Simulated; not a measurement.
## Ligand exchange: C3H5Ga + GeH3Cl → C2H2ClGa + GeH3(CH3)

Species: C3H5Ga `C#[C][GaH][CH3]`, singlet; GeH3Cl `[Cl][GeH3]`, singlet; C2H2ClGa `C#[C][GaH][Cl]`, singlet; GeH3(CH3) (methyl germane), singlet. The partners trade CH3 for Cl: Ga–CH3 and Ge–Cl bonds give way to Ga–Cl and Ge–CH3.

Shapes, held fixed at every level: PBE0-D4/def2-TZVP. Programs: an electronic-structure code. The zero-point and thermal change to 298 K, harmonic and unscaled (PBE0-D4/def2-TZVP), is +1.6 kJ/mol.

```tsv
level	kind	ΔH(298 K) (kJ/mol)	less CCSD(T)/def2-TZVPP	core time (sum over the molecules)
HF/def2-SVP	Hartree–Fock	-57.7	-7.8	–
HF/def2-TZVPP	Hartree–Fock	-51.3	-1.4	–
PBE-D4/def2-TZVPP	GGA	-45.2	+4.7	19 s
B3LYP-D4/def2-TZVPP	global hybrid	-46.5	+3.4	33 s
PBE0-D4/def2-TZVPP	global hybrid	-46.8	+3.1	21 s
r2SCAN0-D4/def2-TZVPP	global hybrid	-49.2	+0.7	34 s
CCSD(T)/def2-TZVPP	coupled cluster or CI	-49.9	0.0	6.9 min
```

The highest level, CCSD(T)/def2-TZVPP, gives ΔH(298 K) = -49.9 kJ/mol; the levels span -57.7 to -45.2. The column of differences is taken from that level and isn't an error. No measured value is set beside it here. Relativity is left out for Ga, Ge unless named. Correlated rows may include outer-core shells of Ga, Ge, which these sets cover unevenly. Core time is wall time times threads, on shared x86 and Arm servers, and rough.

Time and hardware: 28 timed runs behind this (inputs of 5 to 9 atoms) took 0.7 s to 1.7 min of wall time each (median 2.8 s), on 2 to 4 threads (processor not recorded). For example: PBE-D4/def2-TZVPP single point (4 runs), 1 to 2.6 s each; PBE0-D4/def2-TZVP vibrational analysis (4 runs), 14 s to 1.7 min each. The times give a sense of scale, and aren't a controlled comparison. The program was a development build.
